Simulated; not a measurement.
# Nudged elastic band run: CH6GaO

input.yaml

```yaml
crystal:
  periodic: [false, false, false]
  atoms:
    - { symbol: Ga, position_ang: [-0.129982, -0.092883, -0.526949] }
    - { symbol: H, position_ang: [-0.057802, -0.349848, 1.011222] }
    - { symbol: O, position_ang: [1.343081, -0.381309, -1.498038] }
    - { symbol: H, position_ang: [2.103222, -0.687161, -0.987114] }
    - { symbol: H, position_ang: [-1.323688, 0.395552, -1.39156] }
    - { symbol: C, position_ang: [0.026503, 0.040981, 4.129186] }
    - { symbol: H, position_ang: [-0.465904, -0.930089, 4.186725] }
    - { symbol: H, position_ang: [1.114793, 0.102969, 4.15592] }
    - { symbol: H, position_ang: [-0.569622, 0.949787, 4.042209] }
magnetization:
  spin_polarized: true
  initial_magnetization: 1
basis:
  gaussian: { orbitals: def2-SVP }
hamiltonian:
  xc: r2scan
neb:
  order_check: false
  images: 9
  f_tol: 0.05
  max_iterations: 60
  final_atoms:
    - { symbol: Ga, position_ang: [-0.15342464, -0.60558967, -0.38725411] }
    - { symbol: H, position_ang: [-1.04618407, -0.04356472, 2.38695414] }
    - { symbol: O, position_ang: [1.56678739, -0.07052, -0.32083932] }
    - { symbol: H, position_ang: [2.21706567, -0.77518958, -0.19836071] }
    - { symbol: H, position_ang: [-1.16217794, 0.61757956, -0.57837614] }
    - { symbol: C, position_ang: [-0.0830296, -0.02626186, 2.91903639] }
    - { symbol: H, position_ang: [0.06520623, -0.98533967, 3.43328865] }
    - { symbol: H, position_ang: [0.74073066, 0.14805402, 2.21184795] }
    - { symbol: H, position_ang: [-0.10437269, 0.78883093, 3.65530414] }
  initial_path:
    images:
      - { positions_ang: [[-0.129982, -0.092883, -0.526949], [-0.057802, -0.349848, 1.011222], [1.343081, -0.381309, -1.498038], [2.103222, -0.687161, -0.987114], [-1.323688, 0.395552, -1.39156], [0.026503, 0.040981, 4.129186], [-0.465904, -0.930089, 4.186725], [1.114793, 0.102969, 4.15592], [-0.569622, 0.949787, 4.042209]] }
      - { positions_ang: [[-0.1044047, -0.07319719, -0.42141107], [-0.04600189, -0.27986574, 1.17312348], [1.38373717, -0.30497928, -1.37784704], [2.05080139, -0.74025001, -1.00076888], [-1.33156968, 0.31941006, -1.26960257], [0.02195251, 0.03194794, 3.94949294], [-0.48579606, -0.92065181, 4.06930118], [1.10170514, 0.07036956, 4.04456845], [-0.54982289, 0.94521547, 3.95474451]] }
      - { positions_ang: [[-0.07882741, -0.05351138, -0.31587314], [-0.03420178, -0.20988348, 1.33502496], [1.42439335, -0.22864957, -1.25765608], [1.99838079, -0.79333901, -1.01442376], [-1.33945135, 0.24326812, -1.14764515], [0.01740203, 0.02291487, 3.76979988], [-0.50568812, -0.91121461, 3.95187736], [1.08861728, 0.03777013, 3.93321691], [-0.53002379, 0.94064394, 3.86728003]] }
      - { positions_ang: [[-0.05325011, -0.03382557, -0.21033522], [-0.02240166, -0.13990122, 1.49692644], [1.46504952, -0.15231985, -1.13746512], [1.94596018, -0.84642802, -1.02807865], [-1.34733303, 0.16712619, -1.02568772], [0.01285154, 0.01388181, 3.59010682], [-0.52558018, -0.90177742, 3.83445354], [1.07552942, 0.00517069, 3.82186536], [-0.51022468, 0.9360724, 3.77981554]] }
      - { positions_ang: [[-0.02767282, -0.01413976, -0.10479729], [-0.01060155, -0.06991896, 1.65882792], [1.50570569, -0.07599014, -1.01727416], [1.89353957, -0.89951703, -1.04173353], [-1.35521471, 0.09098425, -0.90373029], [0.00830106, 0.00484874, 3.41041375], [-0.54547224, -0.89234022, 3.71702972], [1.06244157, -0.02742875, 3.71051381], [-0.49042557, 0.93150087, 3.69235106]] }
      - { positions_ang: [[-0.00209552, 0.00554604, 0.00074064], [0.00119856, 6.33e-05, 1.8207294], [1.54636186, 0.00033958, -0.89708319], [1.84111897, -0.95260603, -1.05538841], [-1.36309638, 0.01484231, -0.78177286], [0.00375057, -0.00418432, 3.23072069], [-0.5653643, -0.88290303, 3.59960589], [1.04935371, -0.06002818, 3.59916227], [-0.47062647, 0.92692934, 3.60488657]] }
      - { positions_ang: [[-0.03236134, -0.1166811, -0.07685831], [-0.20827796, -0.0086623, 1.93397435], [1.55044697, -0.01383234, -0.78183442], [1.91630831, -0.91712274, -0.88398287], [-1.32291269, 0.13538976, -0.74109352], [-0.01360546, -0.00859983, 3.16838383], [-0.4392502, -0.90339036, 3.56634245], [0.9876291, -0.01841174, 3.3216994], [-0.39737571, 0.89930966, 3.61497009]] }
      - { positions_ang: [[-0.06262717, -0.23890824, -0.15445726], [-0.41775449, -0.01738791, 2.0472193], [1.55453207, -0.02800425, -0.66658565], [1.99149765, -0.88163945, -0.71257733], [-1.28272901, 0.25593721, -0.70041417], [-0.0309615, -0.01301534, 3.10604697], [-0.31313609, -0.92387769, 3.533079], [0.92590449, 0.0232047, 3.04423654], [-0.32412496, 0.87168997, 3.6250536]] }
      - { positions_ang: [[-0.09289299, -0.36113538, -0.23205621], [-0.62723102, -0.02611351, 2.16046425], [1.55861718, -0.04217617, -0.55133687], [2.06668699, -0.84615616, -0.54117179], [-1.24254532, 0.37648466, -0.65973483], [-0.04831753, -0.01743085, 3.04371011], [-0.18702199, -0.94436501, 3.49981555], [0.86417988, 0.06482114, 2.76677368], [-0.2508742, 0.84407029, 3.63513712]] }
      - { positions_ang: [[-0.12315882, -0.48336253, -0.30965516], [-0.83670755, -0.03483911, 2.27370919], [1.56270228, -0.05634809, -0.4360881], [2.14187633, -0.81067287, -0.36976625], [-1.20236163, 0.49703211, -0.61905548], [-0.06567357, -0.02184636, 2.98137325], [-0.06090788, -0.96485234, 3.4665521], [0.80245527, 0.10643758, 2.48931082], [-0.17762345, 0.81645061, 3.64522063]] }
      - { positions_ang: [[-0.15342464, -0.60558967, -0.38725411], [-1.04618407, -0.04356472, 2.38695414], [1.56678739, -0.07052, -0.32083932], [2.21706567, -0.77518958, -0.19836071], [-1.16217794, 0.61757956, -0.57837614], [-0.0830296, -0.02626186, 2.91903639], [0.06520623, -0.98533967, 3.43328865], [0.74073066, 0.14805402, 2.21184795], [-0.10437269, 0.78883093, 3.65530414]] }
```

Run as:

```bash
$ dft run input.yaml --threads 4 --pin off --max-ram 5120MiB --backend cpu --events-out ev --progress --plain --runs-dir out
```

Output, in part (warnings, iteration lines):

```
NEB end point (image 0): max|allowed force component| = 2.151e-3 eV/Å (the criterion of neb.relax_end_points is 1.000e-2)
NEB end point (image 10): max|allowed force component| = 2.134e-2 eV/Å (the criterion of neb.relax_end_points is 1.000e-2)
NEB iter   1: max|band force component| = 7.185e0 eV/Å  barrier→ = 0.8334 eV  barrier← = 2.1225 eV  Δτ_max = 0.2000 Å  (363 SCF iters)
NEB iter   2: max|band force component| = 2.265e0 eV/Å  barrier→ = 0.1891 eV  barrier← = 1.4782 eV  Δτ_max = 0.1999 Å  (348 SCF iters)
NEB iter   3: max|band force component| = 6.299e0 eV/Å  barrier→ = 0.1495 eV  barrier← = 1.4385 eV  Δτ_max = 0.0999 Å  (337 SCF iters)
NEB iter   4: max|band force component| = 1.908e0 eV/Å  barrier→ = 0.1463 eV  barrier← = 1.4354 eV  Δτ_max = 0.1992 Å  (312 SCF iters)
NEB iter   5: max|band force component| = 2.606e0 eV/Å  barrier→ = 0.4514 eV  barrier← = 1.7404 eV  Δτ_max = 0.1003 Å  (320 SCF iters)
NEB iter   6: max|band force component| = 1.177e0 eV/Å  barrier→ = 0.1068 eV  barrier← = 1.3958 eV  Δτ_max = 0.0502 Å  (303 SCF iters)
NEB iter   7: max|band force component| = 5.215e-1 eV/Å  barrier→ = 0.0966 eV  barrier← = 1.3857 eV  Δτ_max = 0.1003 Å  (299 SCF iters)
NEB iter   8: max|band force component| = 1.962e-1 eV/Å  barrier→ = 0.1029 eV  barrier← = 1.3919 eV  CI = image 3  Δτ_max = 0.1969 Å  (298 SCF iters)
NEB iter   9: max|band force component| = 2.169e1 eV/Å  barrier→ = 2.4988 eV  barrier← = 3.7878 eV  CI = image 1  Δτ_max = 0.0999 Å  (302 SCF iters)
NEB iter  10: max|band force component| = 1.693e1 eV/Å  barrier→ = 1.7956 eV  barrier← = 3.0847 eV  CI = image 1  Δτ_max = 0.1990 Å  (296 SCF iters)
NEB iter  11: max|band force component| = 1.313e1 eV/Å  barrier→ = 1.0533 eV  barrier← = 2.3424 eV  CI = image 1  Δτ_max = 0.1959 Å  (316 SCF iters)
NEB iter  12: max|band force component| = 9.701e0 eV/Å  barrier→ = 0.7401 eV  barrier← = 2.0292 eV  CI = image 1  Δτ_max = 0.2000 Å  (306 SCF iters)
NEB iter  13: max|band force component| = 1.342e1 eV/Å  barrier→ = 1.1188 eV  barrier← = 2.4079 eV  CI = image 1  Δτ_max = 0.1984 Å  (317 SCF iters)
NEB iter  14: max|band force component| = 6.977e0 eV/Å  barrier→ = 0.5939 eV  barrier← = 1.8830 eV  CI = image 1  Δτ_max = 0.2000 Å  (307 SCF iters)
NEB iter  15: max|band force component| = 6.372e0 eV/Å  barrier→ = 0.9809 eV  barrier← = 2.2699 eV  CI = image 2  Δτ_max = 0.0991 Å  (307 SCF iters)
NEB iter  16: max|band force component| = 5.579e0 eV/Å  barrier→ = 0.6988 eV  barrier← = 1.9879 eV  CI = image 2  Δτ_max = 0.1995 Å  (299 SCF iters)
NEB iter  17: max|band force component| = 2.530e0 eV/Å  barrier→ = 0.2737 eV  barrier← = 1.5627 eV  CI = image 2  Δτ_max = 0.2000 Å  (314 SCF iters)
NEB iter  18: max|band force component| = 2.798e0 eV/Å  barrier→ = 0.3513 eV  barrier← = 1.6403 eV  CI = image 3  Δτ_max = 0.0999 Å  (315 SCF iters)
NEB iter  19: max|band force component| = 1.197e0 eV/Å  barrier→ = 0.2298 eV  barrier← = 1.5189 eV  CI = image 3  Δτ_max = 0.1982 Å  (297 SCF iters)
NEB iter  20: max|band force component| = 3.007e0 eV/Å  barrier→ = 0.2752 eV  barrier← = 1.5642 eV  CI = image 5  Δτ_max = 0.0999 Å  (318 SCF iters)
NEB iter  21: max|band force component| = 2.425e0 eV/Å  barrier→ = 0.1477 eV  barrier← = 1.4367 eV  CI = image 5  Δτ_max = 0.1993 Å  (310 SCF iters)
NEB iter  22: max|band force component| = 1.400e0 eV/Å  barrier→ = 0.0733 eV  barrier← = 1.3623 eV  CI = image 3  Δτ_max = 0.1962 Å  (301 SCF iters)
NEB iter  23: max|band force component| = 5.206e-1 eV/Å  barrier→ = 0.0313 eV  barrier← = 1.3204 eV  CI = image 3  Δτ_max = 0.1357 Å  (308 SCF iters)
NEB iter  24: max|band force component| = 2.963e0 eV/Å  barrier→ = 0.0937 eV  barrier← = 1.3827 eV  CI = image 5  Δτ_max = 0.0694 Å  (293 SCF iters)
NEB iter  25: max|band force component| = 1.137e0 eV/Å  barrier→ = 0.0251 eV  barrier← = 1.3141 eV  CI = image 1  Δτ_max = 0.1368 Å  (295 SCF iters)
NEB iter  26: max|band force component| = 4.085e-1 eV/Å  barrier→ = 0.0459 eV  barrier← = 1.3349 eV  CI = image 3  Δτ_max = 0.1995 Å  (291 SCF iters)
NEB iter  27: max|band force component| = 1.939e0 eV/Å  barrier→ = 0.3214 eV  barrier← = 1.6105 eV  CI = image 1  Δτ_max = 0.0997 Å  (308 SCF iters)
NEB iter  28: max|band force component| = 2.072e0 eV/Å  barrier→ = 0.2977 eV  barrier← = 1.5867 eV  CI = image 1  Δτ_max = 0.0499 Å  (298 SCF iters)
NEB iter  29: max|band force component| = 1.523e0 eV/Å  barrier→ = 0.2386 eV  barrier← = 1.5276 eV  CI = image 1  Δτ_max = 0.0999 Å  (298 SCF iters)
NEB iter  30: max|band force component| = 1.293e0 eV/Å  barrier→ = 0.1608 eV  barrier← = 1.4498 eV  CI = image 1  Δτ_max = 0.1989 Å  (291 SCF iters)
NEB iter  31: max|band force component| = 1.025e0 eV/Å  barrier→ = 0.1154 eV  barrier← = 1.4044 eV  CI = image 1  Δτ_max = 0.2000 Å  (303 SCF iters)
NEB iter  32: max|band force component| = 2.595e0 eV/Å  barrier→ = 0.2854 eV  barrier← = 1.5745 eV  CI = image 4  Δτ_max = 0.1004 Å  (302 SCF iters)
NEB iter  33: max|band force component| = 2.362e0 eV/Å  barrier→ = 0.2857 eV  barrier← = 1.5747 eV  CI = image 4  Δτ_max = 0.1997 Å  (290 SCF iters)
NEB iter  34: max|band force component| = 2.454e0 eV/Å  barrier→ = 0.2837 eV  barrier← = 1.5727 eV  CI = image 4  Δτ_max = 0.1009 Å  (308 SCF iters)
NEB iter  35: max|band force component| = 2.202e0 eV/Å  barrier→ = 0.2386 eV  barrier← = 1.5277 eV  CI = image 4  Δτ_max = 0.1559 Å  (293 SCF iters)
NEB iter  36: max|band force component| = 5.855e-1 eV/Å  barrier→ = 0.1098 eV  barrier← = 1.3989 eV  CI = image 4  Δτ_max = 0.2000 Å  (294 SCF iters)
NEB iter  37: max|band force component| = 2.078e0 eV/Å  barrier→ = 0.3712 eV  barrier← = 1.6603 eV  CI = image 1  Δτ_max = 0.1039 Å  (306 SCF iters)
NEB iter  38: max|band force component| = 1.454e0 eV/Å  barrier→ = 0.1415 eV  barrier← = 1.4305 eV  CI = image 3  Δτ_max = 0.1000 Å  (299 SCF iters)
NEB iter  39: max|band force component| = 2.378e0 eV/Å  barrier→ = 0.1094 eV  barrier← = 1.3985 eV  CI = image 3  Δτ_max = 0.1003 Å  (299 SCF iters)
NEB iter  40: max|band force component| = 3.122e0 eV/Å  barrier→ = 0.1248 eV  barrier← = 1.4138 eV  CI = image 3  Δτ_max = 0.0501 Å  (287 SCF iters)
NEB iter  41: max|band force component| = 3.044e0 eV/Å  barrier→ = 0.1416 eV  barrier← = 1.4307 eV  CI = image 3  Δτ_max = 0.1053 Å  (296 SCF iters)
NEB iter  42: max|band force component| = 2.764e0 eV/Å  barrier→ = 0.1369 eV  barrier← = 1.4259 eV  CI = image 3  Δτ_max = 0.1000 Å  (280 SCF iters)
NEB iter  43: max|band force component| = 1.437e0 eV/Å  barrier→ = 0.1155 eV  barrier← = 1.4045 eV  CI = image 3  Δτ_max = 0.2000 Å  (295 SCF iters)
NEB iter  44: max|band force component| = 6.691e-1 eV/Å  barrier→ = 0.1021 eV  barrier← = 1.3912 eV  CI = image 3  Δτ_max = 0.1854 Å  (295 SCF iters)
NEB iter  45: max|band force component| = 2.506e0 eV/Å  barrier→ = 0.2960 eV  barrier← = 1.5851 eV  CI = image 2  Δτ_max = 0.0993 Å  (292 SCF iters)
NEB iter  46: max|band force component| = 2.157e0 eV/Å  barrier→ = 0.2064 eV  barrier← = 1.4954 eV  CI = image 2  Δτ_max = 0.1993 Å  (290 SCF iters)
NEB iter  47: max|band force component| = 1.038e0 eV/Å  barrier→ = 0.0825 eV  barrier← = 1.3716 eV  CI = image 3  Δτ_max = 0.2000 Å  (301 SCF iters)
NEB iter  48: max|band force component| = 1.686e0 eV/Å  barrier→ = 0.2872 eV  barrier← = 1.5762 eV  CI = image 1  Δτ_max = 0.1001 Å  (277 SCF iters)
NEB iter  49: max|band force component| = 1.288e0 eV/Å  barrier→ = 0.1348 eV  barrier← = 1.4239 eV  CI = image 1  Δτ_max = 0.2000 Å  (277 SCF iters)
NEB iter  50: max|band force component| = 1.684e0 eV/Å  barrier→ = 0.2588 eV  barrier← = 1.5479 eV  CI = image 3  Δτ_max = 0.1047 Å  (309 SCF iters)
NEB iter  51: max|band force component| = 1.282e0 eV/Å  barrier→ = 0.2151 eV  barrier← = 1.5042 eV  CI = image 3  Δτ_max = 0.1016 Å  (289 SCF iters)
NEB iter  52: max|band force component| = 1.301e0 eV/Å  barrier→ = 0.2118 eV  barrier← = 1.5008 eV  CI = image 3  Δτ_max = 0.2000 Å  (278 SCF iters)
NEB iter  53: max|band force component| = 1.637e0 eV/Å  barrier→ = 0.2336 eV  barrier← = 1.5227 eV  CI = image 3  Δτ_max = 0.2000 Å  (306 SCF iters)
NEB iter  54: max|band force component| = 1.751e0 eV/Å  barrier→ = 0.2514 eV  barrier← = 1.5404 eV  CI = image 2  Δτ_max = 0.1995 Å  (308 SCF iters)
NEB iter  55: max|band force component| = 1.426e0 eV/Å  barrier→ = 0.1268 eV  barrier← = 1.4159 eV  CI = image 3  Δτ_max = 0.1980 Å  (298 SCF iters)
NEB iter  56: max|band force component| = 9.333e-1 eV/Å  barrier→ = 0.1512 eV  barrier← = 1.4403 eV  CI = image 2  Δτ_max = 0.2000 Å  (294 SCF iters)
NEB iter  57: max|band force component| = 1.970e0 eV/Å  barrier→ = 0.0515 eV  barrier← = 1.3405 eV  CI = image 2  Δτ_max = 0.1017 Å  (273 SCF iters)
NEB iter  58: max|band force component| = 1.998e0 eV/Å  barrier→ = 0.0767 eV  barrier← = 1.3657 eV  CI = image 2  Δτ_max = 0.1018 Å  (282 SCF iters)
NEB iter  59: max|band force component| = 1.229e0 eV/Å  barrier→ = 0.1380 eV  barrier← = 1.4270 eV  CI = image 2  Δτ_max = 0.1003 Å  (290 SCF iters)
NEB iter  60: max|band force component| = 1.429e0 eV/Å  barrier→ = 0.1729 eV  barrier← = 1.4619 eV  CI = image 2  Δτ_max = 0.1993 Å  (292 SCF iters)
Error: NEB band did not converge after 60 iterations: max|band force component| = 1.43e0 eV/Å (threshold 5.0e-2); raise `neb.max_iterations` in a new run, which can start from the last band evaluated (`neb.initial_path`, with `crystal.atoms` and `neb.final_atoms` set to its first and last images), …
```

The run ended unconverged. The band didn't meet its force threshold, so its energies are provisional: the largest band force was still 1.43 eV/Å, and over the last iterations the top moved between 0.08 and 0.17 eV.

Final band (atoms are numbered from 1 in the order of the input):

| image | path coordinate (Å) | energy (eV) | Ga1–H2 (Å) | H2–C6 (Å) |
| --- | --- | --- | --- | --- |
| 0 | 0.00 | 0.000 | 1.56 | 3.14 |
| 1 | 1.51 | 0.003 | 1.56 | 2.92 |
| 2 | 3.02 | 0.173 | 1.57 | 2.07 |
| 3 | 3.99 | -1.029 | 2.27 | 1.14 |
| 4 | 5.21 | -1.230 | 3.41 | 1.10 |
| 5 | 6.44 | -1.223 | 3.24 | 1.10 |
| 6 | 7.66 | -1.219 | 3.31 | 1.10 |
| 7 | 8.88 | -1.240 | 3.09 | 1.10 |
| 8 | 10.10 | -1.262 | 2.97 | 1.10 |
| 9 | 11.32 | -1.284 | 3.06 | 1.10 |
| 10 | 12.53 | -1.289 | 2.97 | 1.10 |

Run time: 14 min on 4 threads of AMD EPYC 7R43 64-Core Processor (Zen 3) (shared host), peak memory 0.22 GiB.
